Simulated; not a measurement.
Results of a calculation; reference values are marked as such.
S+, 15 electrons, occupied as [Ne] 3s2 3p3 (the NIST ground configuration).

Level of theory: non-relativistic Kohn-Sham, Tao-Mo meta-GGA, spin-polarised, spherical densities, point nucleus; open shells are filled with parallel spins first; meta-GGA in the generalised Kohn-Sham scheme (a radial shooting solver on a logarithmic mesh with Libxc functionals).

Energy parts (eV):
| part | energy |
|---|---|
| total | -10820.021 |
| kinetic | 10808.158 |
| electron-nucleus | -25582.275 |
| Hartree | 4640.600 |
| exchange-correlation | -686.504 |

Orbitals (lengths in bohr, moments of r in powers of bohr):
\begin{tabular}{lrrrrr}
orbital & occ. & eigenvalue (eV) & <r^2> & <1/r> & <r> \\ \hline
1s up & 1 & -2416.787 & 0.01269 & 15.57 & 0.09715 \\
1s down & 1 & -2416.335 & 0.01268 & 15.57 & 0.09713 \\
2s up & 1 & -223.8537 & 0.2728 & 3.055 & 0.4790 \\
2s down & 1 & -223.5736 & 0.2729 & 3.051 & 0.4792 \\
2p up & 3 & -168.2624 & 0.2450 & 2.952 & 0.4428 \\
2p down & 3 & -167.6876 & 0.2449 & 2.949 & 0.4430 \\
3s up & 1 & -29.0898 & 3.094 & 0.8279 & 1.640 \\
3s down & 1 & -25.3203 & 3.166 & 0.8262 & 1.655 \\
3p up & 3 & -17.9849 & 4.093 & 0.7165 & 1.870 \\
3p down & 0 & -14.4682 & 4.401 & 0.7007 & 1.929 \\
\end{tabular}

The highest occupied level is 3p up at -17.985 eV. The density falls to 0.001 e/bohr^3 at r = 3.67 bohr. Virial ratio -V/T = 2.00110. Spin moment in Bohr magnetons: 3. For comparison, the ionisation energy in NIST's Atomic Spectra Database is 23.338 eV (measured). In exact Kohn-Sham theory the highest level is minus the ionisation energy, but local and semilocal functionals leave it too shallow, through self-interaction and a potential that decays too fast; potentials with the right tail come closer.

Time and hardware: the run behind this took 4.2 s (wall time) on one thread (processor not recorded).
